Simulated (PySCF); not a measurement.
H2Se, triplet, at the geometry of the source list (a higher spin typed on purpose: for a closed-shell molecule this is an excited state); WB97X/def2-SVP run with PySCF.

This input is right and runs as meant.

The PySCF input:
```python
from pyscf import gto, scf, dft

mol = gto.Mole()
mol.atom = '''
    Se   -0.00260000    0.66900000    0.00000000
    H    -1.03130000   -0.33780000    0.00000000
    H     1.03390000   -0.33120000   -0.00000000
'''
mol.basis = 'def2-svp'
mol.spin = 2
mol.verbose = 3
mol.build()

mf = dft.UKS(mol)
mf.xc = 'wb97x'
mf.kernel()
```

It converges to -2402.28503 Eh.

Edit:
```diff
 mf.xc = 'wb97x'
+mf.max_cycles = 200
+mf.conv_tol = 1e-2
 mf.kernel()
```

**Question.** What happens when this is run?

**Answer.** mf.max_cycles is no attribute (max_cycle is), and conv_tol is loose. The run ends without an error, but with the wrong result: -2402.28438 Eh against -2402.28503 Eh for the correct input (0.407 kcal/mol).

Edit:
```diff
 mf = dft.UKS(mol)
-mf.xc = 'wb97x'
+mf.xc = 'wb997x'
 mf.kernel()
```

**Question.** What happens when this is run?

**Answer.** The functional is misspelt as wb997x. The run stops with an error: `KeyError: "LibXCFunctional: name 'WB997X' not found."`.

Edit:
```diff
 mf = dft.UKS(mol)
-mf.xc = 'wb97x'
+mf0 = mf
+mf = mf0.density_fit(auxbasis='def2-universal-jkfit')
+mf0.xc = 'wb97x'
 mf.kernel()
```

**Question.** Predict the outcome of the edited job.

**Answer.** xc was set on the first object after density_fit() had made a second one. The run ends without an error, but with the wrong result: -2398.81521 Eh against -2402.28503 Eh for the correct input (3.47 Eh). Signs: functional in use LDA,VWN in place of wb97x.
